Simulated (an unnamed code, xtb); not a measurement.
**Relative energy of two isomers of C2H2FGa**

Structure a: `C#[C][GaH][F]`, a singlet. Structure b: `F/C=[CH]\[Ga]`, a singlet. Both are isolated molecules in the gas phase, relaxed with B3LYP/6-31G*.

Q: Estimate which is lower in electronic energy at CCSD(T)/def2-TZVP, and by roughly how much.

A: The CCSD(T)/def2-TZVP calculation puts structure a lower, by 18.2 kcal/mol.

Level by level:

| level | geometry | E(b) − E(a) (kcal/mol) | departure from the last row (kcal/mol) | job, with rough time for the two |
| --- | --- | --- | --- | --- |
| B3LYP/6-31G* | B3LYP/6-31G* | +2.7 | −15.5 | optimisation, 97 s |
| HF/def2-TZVP | B3LYP/6-31G* | +17.4 | −0.8 | part of the CCSD(T) run |
| MP2/def2-TZVP | B3LYP/6-31G* | +23.9 | +5.7 | part of the CCSD(T) run |
| CCSD(T)/def2-TZVP | B3LYP/6-31G* | +18.2 |  | single point, 3.3 min |

As drawn, b has 1 C–F, 1 C=C, 1 C–H in place of 1 C≡C, 1 F–Ga, 1 Ga–H.

None of the levels shown reverses the order. The largest departure from CCSD(T)/def2-TZVP is that of B3LYP/6-31G*, 15.5 kcal/mol. Levels run at GFN2-xTB geometries aren't shown.

With harmonic frequencies from B3LYP/6-31G* (ideal gas, rigid rotor, one conformer each, 1000 K, 1 atm): the zero-point term adds +3.7 kcal/mol; ΔH is +19.9 and ΔG +24.0 kcal/mol.

The correlated steps freeze 12 core orbitals; the filled d shell of Ga is correlated, in a basis made for valence electrons. Codes used: unnamed code; the last row on 1 thread of Intel(R) Xeon(R) Processor @ 2.50GHz (Skylake/Cascade Lake) on a shared host.
